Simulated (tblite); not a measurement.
Distances in Å between the heavy atoms of a computed structure (GFN2-xTB; lower triangle, same order across):
```
C1    0.00
C2    1.32  0.00
C3    2.49  1.50  0.00
N4    3.48  2.44  1.46  0.00
C5    4.41  3.16  2.43  1.44  0.00
Si6   4.43  3.75  2.81  1.71  2.73  0.00
S7    3.97  3.96  3.38  3.14  4.51  2.15  0.00
```

Hydrogens: 2 on C1, 1 on C2, 2 on C3, 3 on C5, 2 on Si6, 1 on S7.

Neutral, closed shell.

(1) Which heavy atoms are bonded, and with what formal order?

(2) Which species is it?

(3) Describe the place of each heavy atom.

Answers

(1) C1–C2 (double); C2–C3 (single); C3–N4 (single); N4–C5 (single); N4–Si6 (single); Si6–S7 (single).

(2) `C=CCN(C)[SiH2]S`, C4H11NSSi. Among its features: C=C double bond and Si–H bond.

(3) C1: terminal =CH2 carbon; C2: alkene CH carbon; C3: sp3 carbon bound to nitrogen; N4: silicon-bound nitrogen; C5: N-methyl carbon; Si6: SiH2 silicon; S7: sulfur bonded to Si and H.

Conformer computed: `[CH2:1]=[CH:2][CH2:3][N:4]([CH3:5])[SiH2:6][SH:7]`: C1–C2–C3–N4 -119°, C2–C3–N4–C5 -84°, C3–N4–Si6–S7 -23°, H–S7–Si6–N4 -54°.

Cost: the GFN2-xTB geometry optimisation behind this (18 atoms in its input) took 3.4 s of wall time on one thread of Intel Xeon at 2.5 GHz, with a peak memory of 0.18 GiB. The host was shared with other jobs.
